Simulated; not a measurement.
Basis-set series for C2H8AlN. Charge 0, multiplicity 1. The bonds changed during the relaxation, so this is another structure than the one it started from. The structure was optimised at the PBE0-D4/def2-TZVP level. It is one conformer, not always the lowest.

Z-matrix (Å, degrees):
```
C
Al 1 1.959
H 1 1.094 2 111.9
H 1 1.095 2 111.1 3 119.2
H 1 1.094 2 112.2 3 -121.2
C 2 1.954 1 119.7 3 137.4
N 2 2.004 1 112.9 3 87.0
H 2 1.593 1 123.2 3 -47.4
H 6 1.087 2 124.2 1 165.0
H 6 1.088 2 122.6 1 7.2
H 7 1.010 2 122.0 1 -146.7
H 7 1.010 2 124.5 1 6.6
```

| functional | basis | functions | energy (Eh) | HOMO (eV) | LUMO (eV) |
| --- | --- | --- | --- | --- | --- |
| PBE0-D4 | def2-SVP | 100 | -377.75518 | -6.58 | 0.81 |
| PBE0-D4 | def2-QZVPP | 481 | -378.01044 | -6.66 | -0.01 |
| ωB97M-V | def2-SVP | 100 | -377.92844 | -8.85 | 2.43 |
| ωB97M-V | def2-QZVPP | 481 | -378.19135 | -8.94 | 1.05 |

Give the rows for def2-TZVPP. (Estimate.)

Computed: 
```tsv
functional	basis	functions	energy (Eh)	HOMO (eV)	LUMO (eV)
PBE0-D4	def2-TZVPP	247	-377.99467	-6.64	0.33
ωB97M-V	def2-TZVPP	247	-378.17617	-8.92	1.74
```

Positive LUMOs are unbound and depend on the basis.

Wall times of runs on this molecule (12 atoms): PBE0-D4/def2-SVP single point, 1.2 s; B97M-V/def2-TZVPP single point, 9.5 s; wB97M-V/def2-TZVPP single point, 13 s; PBE0-D4/def2-TZVP vibrational analysis, 3.3 min. They ran on 2 threads of Intel Xeon Platinum 8223CL. The hosts were shared, so the times are rough. The program was a development build.
